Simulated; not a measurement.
Consider the formal exchange of groups at the Si–N bond: `C=N[SiH2]Br` + `C=C` → `C=C[SiH2]Br` + `C=N`.

Gas-phase electronic energies from the program, PBE0-D4/def2-TZVP geometries. CCSD(T)/CBS adds triple-zeta CCSD(T) − MP2 to the extrapolated MP2 energy (def2 sets, frozen cores). This one scheme is used for every species. Functionals use def2-TZVPP. HSE06 is defined as in plane-wave codes. For Br outer-core shells are correlated without core-valence functions, which leaves a few kJ/mol of doubt a bond. Scalar relativity is left out up to krypton. One conformer a species, not always the lowest.

| level | ΔE (kJ/mol) | difference from CCSD(T)/CBS |
| --- | --- | --- |
| LDA (SPW92) | 31.1 | -1.6 |
| BLYP-D4 | 34.8 | 2.1 |
| r2SCAN-D4 | 33.7 | 1.0 |
| B97M-V | 35.2 | 2.5 |
| ωB97X-V | 32.9 | 0.2 |
| ωB97M-V | 33.5 | 0.8 |
| PBE-QIDH | 32.6 | -0.1 |
| PBE0 | 30.4 | -2.3 |
| r2SCAN0 | 34.3 | 1.6 |
| HSE06 | 30.4 | -2.3 |
| BHLYP | 38.6 | 5.9 |
| LC-ωPBE | 31.2 | -1.5 |
| RPA@PBE/def2-TZVPP | 29.8 | -2.9 |
| HF/def2-TZVPP | 41.6 | 8.9 |
| CCSD/def2-TZVPP | 32.5 | -0.2 |
| CCSD(T)/def2-TZVPP | 31.6 | -1.1 |
| CCSD(T)/CBS | 32.7 | 0 |

(1) What do rigid-rotor, harmonic-oscillator terms from PBE0-D4/def2-TZVP frequencies (298.15 K, 1 bar) make of the CCSD(T)/CBS value? (Best estimate.)

Largest T1 diagnostic among the species: 0.012.

Results:

(1) The program gave: ΔZPE = +1.8 kJ/mol, ΔH = +34.7 kJ/mol, ΔS = 12 J/(mol·K), ΔG = +31.2 kJ/mol.

Leaving LDA and LC-ωPBE aside and taking each functional with its dispersion term where it has one, the values, not all of them listed here, spread over 9.0 kJ/mol, from PBE-D4 to BHLYP-D4. At CCSD(T), def2-SVP lies −5.9 kJ/mol from the extrapolated value and def2-TZVPP −1.1 kJ/mol. From BLYP to BHLYP (50 % exact exchange), in def2-TZVPP and without D4, ΔE moves by +3.3 kJ/mol.

CCSD(T)/CBS has its own doubt, a few kJ/mol and more with outer-core shells, so smaller differences from it don't rank the levels.

Wall times of runs on species here (5 to 9 atoms): BLYP-D4/def2-TZVPP single point (4 runs), 0.5 to 1.4 s each; PBE0-D4/def2-TZVPP single point (4 runs), 0.5 to 2.2 s each; CCSD(T)/def2-SVP single point (4 runs), 0.35 to 3.6 s each; wB97X-V/def2-TZVPP single point (4 runs), 1.5 to 5.5 s each; PBE0-D4/def2-TZVP relaxation (4 runs), 2.9 to 18 s each; PBE0-D4/def2-TZVP vibrational analysis (4 runs), 11 to 88 s each. They ran on 2 to 4 threads of various AMD EPYC, Arm Neoverse and Intel Xeon processors (where recorded). Some hosts were shared, and the program was a development build.
